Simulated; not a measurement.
Q: Species: Es IV. Configuration: [Rn] 5f10. Method: Dirac Kohn-Sham, PBE, spin-unpolarised, spherical densities, point nucleus; open shells fill j = l - 1/2 first; computed with a radial shooting solver on a logarithmic mesh with Libxc functionals. Some entries of the table are withheld. Estimate them.

orbital  occ.  eigenvalue (eV)  <r^2> (bohr^2)  r(max) (bohr)
1s1/2       2        -139001.6       0.0002104       0.007033
2s1/2       2        -26732.58        0.003063        0.04315
2p1/2       2        -25821.67        0.002076        0.03012
2p3/2       4        -20263.99        0.003234        0.04002
3s1/2       2        -6922.779             (1)         0.1224
3p1/2       2              (2)         0.01775         0.1129
3p3/2       4              (3)         0.02380         0.1323
3d3/2       4        -4581.122         0.01768         0.1011
3d5/2       6        -4328.870         0.01927         0.1062
4s1/2       2        -1857.840         0.09092         0.2716
4p1/2       2        -1669.300         0.08994         0.2670
4p3/2       4        -1316.556          0.1158         0.3039
4d3/2       4        -1024.725          0.1130         0.2906
4d5/2       6        -961.8768          0.1209         0.3008
4f5/2       6        -577.3795          0.1101         0.2516
4f7/2       8        -560.0374          0.1137         0.2560
5s1/2       2        -447.4118          0.3736         0.5538
5p1/2       2        -370.4537          0.3994         0.5659
5p3/2       4        -279.9407          0.5149         0.6396
5d3/2       4        -168.7269          0.6249            (4)
5d5/2       6        -155.3042          0.6723            (5)
6s1/2       2         -86.5275           1.786          1.160
6p1/2       2         -63.4392           2.201          1.255
6p3/2       4         -48.6955           3.032          1.460
5f5/2       6         -34.4231             (6)         0.8350
5f7/2       4         -32.5238             (7)         0.8522

A: 
(1) 3s1/2 <r^2> (bohr^2): 0.01990
(2) 3p1/2 eigenvalue (eV): -6511.747
(3) 3p3/2 eigenvalue (eV): -5206.398
(4) 5d3/2 r(max) (bohr): 0.6782
(5) 5d5/2 r(max) (bohr): 0.7013
(6) 5f5/2 <r^2> (bohr^2): 1.412
(7) 5f7/2 <r^2> (bohr^2): 1.501

Cost: the run behind this took 0.2 s (wall time) on one thread (processor not recorded).
